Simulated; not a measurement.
Relaxed structures of C2H3NSi, closed shell (PBE0-D4/def2-TZVP; forces vanish, vibrations not checked; lower isomers may exist, and structures with a doubtful reference or unclear bonds are left out; Å). Basis: def2-TZVPP; cores frozen in the correlated methods.

Problem. Rank them by CCSD(T) energy, lowest first, and give each one's height above the lowest. Links in brackets join atoms within 1.22 times the sum of their covalent radii (1.1 for two metals). (Judge from chemistry; the value comes from the calculation.)
A.
C₂H₃NSi ([CH2][C][N][SiH])
```
7
angstrom
C 1.3046 1.5328 -0.9589
C 0.6000 0.5947 -0.3749
N -0.0364 -0.2704 0.1601
Si -1.1491 -1.3229 0.8982
H 0.8396 2.4679 -1.2412
H 2.3557 1.3784 -1.1625
H -0.1046 -2.4178 1.1004
```
B.
C₂H₃NSi (C#CN=[SiH2])
```
7
angstrom
C 0.9660 1.7989 -0.9767
C 0.6727 0.7524 -0.4412
N 0.4218 -0.3833 0.1318
Si -0.7375 -1.2998 0.7106
H 1.2213 2.7167 -1.4462
H -2.1871 -0.9849 0.7364
H -0.3572 -2.6000 1.2853
```
C.
C₂H₃NSi (N=C=C=[SiH2])
```
7
angstrom
C -0.0937 0.0087 0.0081
C 0.4461 1.0249 -0.5432
N 0.8530 2.0471 -1.0810
Si -0.7953 -1.3200 0.7269
H 1.8504 2.1334 -1.2442
H -2.2495 -1.4402 0.9610
H -0.0210 -2.4903 1.1909
```

Solution. Computed: A (0.0 kJ/mol), C (89.1 kJ/mol), B (97.6 kJ/mol). Heights count from the lowest.

No T1 diagnostic of these runs exceeds 0.020. The restricted Hartree–Fock reference is unstable towards an unrestricted one at one or more of these structures.

For scale, one of the runs: CCSD(T)/def2-TZVPP, 177 basis functions, launched by `dft run in.yaml --threads 2 --pin off --events-out ev --progress --plain --max-ram 4352MiB`. Time: 32 s of wall clock on 2 CPU threads of an Arm Neoverse V1; the host was shared. Peak host memory: 1.6 GiB.
